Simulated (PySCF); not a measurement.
A fit for the $^{15}$N shielding

GIAO PBE0/pcSseg-1 on GFN2-xTB geometries (PySCF 2.14, gas phase, non-relativistic):

```tsv
SMILES	IAO charge (e) of N	σ(N) (ppm)
FC(F)(F)C(F)(F)c1ccncc1	-0.262	-103.4
O=COc1ccncc1	-0.281	-90.4
CCCc1ccncc1	-0.286	-85.2
C[S@@](=O)c1ccncc1	-0.273	-97.8
CS(=O)(=O)c1ccncc1	-0.260	-109.5
[SiH3]Sc1ccncc1	-0.287	-77.3
[SiH3]Oc1ccncc1	-0.296	-72.7
C#Cc1ccncc1	-0.274	-96.0
C=C(C)c1ccncc1	-0.283	-91.5
[SiH3]Cc1ccncc1	-0.289	-82.4
COCc1ccncc1	-0.285	-87.2
```

**Question.** Fit σ(N) as a line in the IAO charge of N. How well does it hold?

**Answer.** σ = -354.0 − 943.1 x, with x in e; correlation -0.97, rms deviation 2.7 ppm, largest 6.1 ppm at `[SiH3]Sc1ccncc1`. A charge says how many electrons sit at the atom, not how easily they circulate, so such a line holds only within like compounds.

**Question.** A further member, `c1ccncc1`, has x = -0.277. What does the line predict, and what does the calculation give?

**Answer.** The line gives -92.8 ppm; the calculation -94.1 ppm, a difference of -1.3 ppm, within the usual scatter of the fit.

Run times: 12 timed runs behind this (PBE0/pcSseg-1 NMR shielding; inputs of 11 to 20 atoms) took 8.6 to 60 s of wall time each (median 26 s), on one thread (processor not recorded).
